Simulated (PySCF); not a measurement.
Order these species by their calculated properties.

Each SMILES stands for a single optimised conformer of the isolated species, non-relativistic unless stated. Electronic properties by PySCF.

The conformers computed, where there is a choice (atom-mapped SMILES and torsion angles):
- `[CH3:1][O:2][C:3](=[O:4])[C:5]#[C:6][CH:7]([Cl:8])[Cl:9]`: C1–O2–C3–O4 0°
- `[CH3:1][C:2](=[O:3])[NH:4]/[CH:5]=[CH:6]/[C:7]#[N:8]`: C1–C2–N4–C5 180°, C2–N4–C5–C6 180°
- `[CH2:1]=[C:2]([C:3]#[N:4])[C:5](=[O:6])[NH:7][CH3:8]`: C1–C2–C5–O6 0°, C2–C5–N7–C8 180°
- `[N:1]#[C:2][SiH2:3][O:4][SiH2:5][CH2:6][CH:7]1[CH2:8][CH2:9]1`: C2–Si3–O4–Si5 15°, Si3–O4–Si5–C6 55°, O4–Si5–C6–C7 -49°, Si5–C6–C7–C8 161°
- `[CH3:1][S:2]/[C:3](=[CH:4]\[F:5])[C@@H:6]([CH3:7])[C:8]([CH3:9])=[O:10]`: C1–S2–C3–C4 -5°, S2–C3–C6–C7 122°, C3–C6–C8–C9 87°
- `[CH3:1]/[C:2](=[CH:3]/[CH:4]([CH3:5])[CH3:6])[C:7](=[O:8])[Cl:9]`: C2–C3–C4–C5 149°, C1–C2–C7–O8 -167°

The conformers of `C=C(Cl)C[C@H]1CC(=O)CS1`, `COCCPCCC#N`, `CC[Si@@H]1CC[Si@H](C#N)O1` and `C[C@@H]1[C@H]2CC[C@]1(Cl)CO2` aren't listed.

Question: Rank by smallest rotational constant, highest first (GFN2-xTB).
A. `CC(=O)N/C=C/C#N`
B. `C=C(C#N)C(=O)NC`
C. `N#C[SiH2]O[SiH2]CC1CC1`
D. `COC(=O)C#CC(Cl)Cl`

Answer: B (1.112 GHz), A (0.740 GHz), C (0.638 GHz), D (0.417 GHz).

Question: Rank by HOMO energy, highest first (PBE0/pcSseg-1 at GFN2-xTB geometries).
A. `C(CC#N)PCCOC`
B. `C=C(Cl)C[C@H]1CC(=O)CS1`
C. `CC[Si@@H]1CC[Si@H](C#N)O1`
D. `N#C[SiH2]O[SiH2]CC1CC1`

Answer: B (-6.83 eV), A (-7.18 eV), D (-7.77 eV), C (-8.37 eV).

Question: By how much do the two ends of that ranking differ?

Answer: By 1.54 eV, between `C=C(Cl)C[C@H]1CC(=O)CS1` and `CC[Si@@H]1CC[Si@H](C#N)O1`.

Question: Rank by dipole moment, highest first (PBE0/pcSseg-1 at GFN2-xTB geometries).
A. `C=C(C#N)C(=O)NC`
B. `C/C(=C/C(C)C)C(=O)Cl`
C. `ClC(C#CC(OC)=O)Cl`
D. `N#C[SiH2]O[SiH2]CC1CC1`
E. `C(/F)=C(\[C@@H](C)C(=O)C)SC`
F. `CC(=O)N/C=C/C#N`

Answer: F (6.95 D), B (3.40 D), D (3.08 D), E (2.25 D), C (1.32 D), A (0.78 D).

Question: Rank by HOMO–LUMO gap, highest first (PBE0/pcSseg-1 at GFN2-xTB geometries).
A. `CC([C@@H](/C(SC)=C/F)C)=O`
B. `C1C[Si@@H](CC)O[Si@H]1C#N`
C. `N#C[SiH2]O[SiH2]CC1CC1`
D. `C[C@@H]1[C@H]2CC[C@]1(Cl)CO2`
E. `COC(=O)C#CC(Cl)Cl`
F. `Fc1cc(F)c(F)c(F)c1F`

Answer: D (8.17 eV), B (7.67 eV), C (6.93 eV), F (6.65 eV), E (6.54 eV), A (5.68 eV).

Time and hardware: 11 timed runs behind this (PBE0/pcSseg-1 NMR shielding; inputs of 12 to 21 atoms) took 22 s to 1.8 min of wall time each (median 45 s), on one thread of various Arm Neoverse and Intel Xeon processors (where recorded). Some hosts were shared with other jobs.
